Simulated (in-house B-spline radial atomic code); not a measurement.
Ionisation energies with and without relativity, with size and susceptibility from the Dirac run. Dirac energy differences include first-order Breit, QED and recoil terms. NIST's values go from ground level to ground level; the uncertainty of those that are theory runs from under 0.1 % in few-electron ions to several per cent in heavy many-electron ones. Computed with a radial B-spline atomic code at the basis-set limit: non-relativistic Hartree-Fock and Dirac-Hartree-Fock, averages of the configuration (point nuclei without relativity, finite nuclei with it).

```csv
ion,configuration,configuration after,ionisation non-relativistic (eV),ionisation Dirac Breit and QED (eV),tabulated value (eV),tabulated kind,radius at density 0.001 (bohr),diamagnetic susceptibility (10⁻⁶ cm³/mol)
Ir5+,[Xe] 4f14 5d4,[Xe] 4f14 5d3,72.89,71.26,72,tabulated theory,2.978,-23.436
Pt5+,[Xe] 4f14 5d5,[Xe] 4f14 5d4,75.73,74.03,75,tabulated theory,2.963,-23.797
Au5+,[Xe] 4f14 5d6,[Xe] 4f14 5d5,78.58,76.81,74,tabulated theory,2.94,-24.07
Hg5+,[Xe] 4f14 5d7,[Xe] 4f14 5d6,81.44,79.61,76.6,measured,2.913,-24.27
Tl5+,[Xe] 4f14 5d8,[Xe] 4f14 5d7,84.32,82.41,80,tabulated theory,2.883,-24.409
Pb5+,[Xe] 4f14 5d9,[Xe] 4f14 5d8,87.20,85.22,82.9,tabulated theory,2.851,-24.496
Bi5+,[Xe] 4f14 5d10,[Xe] 4f14 5d9,90.10,88.05,88.4,semi-empirical,2.819,-24.541
Po5+,[Xe] 4f14 5d10 6s1,[Xe] 4f14 5d10,62.05,69.05,69.1,tabulated theory,3.059,-26.031
At5+,[Xe] 4f14 5d10 6s2,[Xe] 4f14 5d10 6s1,64.56,71.84,72,tabulated theory,3.151,-27.289
Rn5+,[Xe] 4f14 5d10 6s2 6p1,[Xe] 4f14 5d10 6s2,58.70,60.41,64,tabulated theory,3.331,-29.209
Fr5+,[Xe] 4f14 5d10 6s2 6p2,[Xe] 4f14 5d10 6s2 6p1,61.64,63.46,67,tabulated theory,3.395,-30.78
Ra5+,[Xe] 4f14 5d10 6s2 6p3,[Xe] 4f14 5d10 6s2 6p2,64.59,66.54,64,tabulated theory,3.41,-32.067
Ac5+,[Xe] 4f14 5d10 6s2 6p4,[Xe] 4f14 5d10 6s2 6p3,67.57,69.65,67,tabulated theory,3.4,-33.121
Th5+,[Xe] 4f14 5d10 6s2 6p5,[Xe] 4f14 5d10 6s2 6p4,70.57,72.80,69.1,tabulated theory,3.376,-33.981
Pa5+,[Xe] 4f14 5d10 6s2 6p6,[Xe] 4f14 5d10 6s2 6p5,73.60,75.98,72,tabulated theory,3.346,-34.678
U5+,[Rn] 5f1,[Xe] 4f14 5d10 6s2 6p6,69.40,60.73,62,semi-empirical,3.309,-34.639
```

Time and hardware: 64 timed runs behind this took 0.07 to 2.6 s of wall time each (median 0.72 s), on one thread (processor not recorded).
